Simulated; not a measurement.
Values are calculated unless marked as measured or tabulated.
Species: Os4+. Configuration: [Xe] 4f14 5d4.

Level of theory: scalar-relativistic Kohn-Sham, PBE, spin-polarised, spherical densities, point nucleus; open shells are filled with parallel spins first (spin-orbit coupling, left out, can overturn this in heavy ions) (a radial shooting solver on a logarithmic mesh with Libxc functionals).

Energy parts (hartree):
total: -17250.4211
kinetic: 19125.0647
electron-nucleus: -42636.8699
Hartree: 6598.2797
exchange-correlation: -336.8956

Orbitals (lengths in bohr, moments of r in powers of bohr; r(max) is where P^2 peaks; r(90%) holds 90 % of the orbital's charge):
orbital  occ.  eigenvalue (hartree)   r(max)   <1/r>  r(90%)
1s down     1             -2716.771  0.01102   90.51  0.0323
1s up       1             -2716.771  0.01102   90.51  0.0323
2s up       1             -474.5511  0.06338   21.18   0.116
2s down     1             -474.5408  0.06338   21.18   0.116
2p up       3             -413.3809  0.05219   19.05   0.110
2p down     3             -413.3726  0.05219   19.05   0.110
3s up       1             -111.7311   0.1787   7.849   0.284
3s down     1             -111.7278   0.1787   7.849   0.284
3p up       3             -93.77393   0.1774   7.212   0.291
3p down     3             -93.77018   0.1774   7.212   0.291
3d up       5             -73.73325   0.1444   6.804   0.273
3d down     5             -73.72620   0.1445   6.804   0.273
4s up       1             -24.91509   0.4047   3.346   0.619
4s down     1             -24.90559   0.4048   3.346   0.619
4p up       3             -19.02606   0.4251   3.033   0.667
4p down     3             -19.01727   0.4251   3.032   0.667
4d up       5             -11.72013   0.4346   2.707   0.732
4d down     5             -11.70975   0.4346   2.707   0.731
5s up       1              -5.06974   0.9141   1.338    1.43
5s down     1              -4.98501   0.9094   1.350    1.42
4f up       7              -3.60400   0.4056   2.240   0.910
4f down     7              -3.58549   0.4055   2.248   0.901
5p up       3              -3.56191    1.029   1.141    1.67
5p down     3              -3.45379    1.022   1.153    1.66
5d up       4              -1.82106    1.299  0.8378    2.28
5d down     0              -1.69394    1.288  0.8381    2.31

The highest occupied level is 5d up at -49.554 eV. The density falls to 0.001 e/bohr^3 at r = 3.16 bohr. Summed over all electrons, <r^2> = 32.58 bohr^2, which gives a Langevin (diamagnetic) susceptibility term of -25.8 x 10^-6 cm^3/mol. Spin moment in Bohr magnetons: 4. For comparison, the ionisation energy in NIST's Atomic Spectra Database is 55 eV (theoretical). In exact Kohn-Sham theory the highest level is minus the ionisation energy, but local and semilocal functionals leave it too shallow, through self-interaction and a potential that decays too fast; potentials with the right tail come closer.

Timing: the run behind this took 0.31 s of wall time on one thread (processor not recorded).
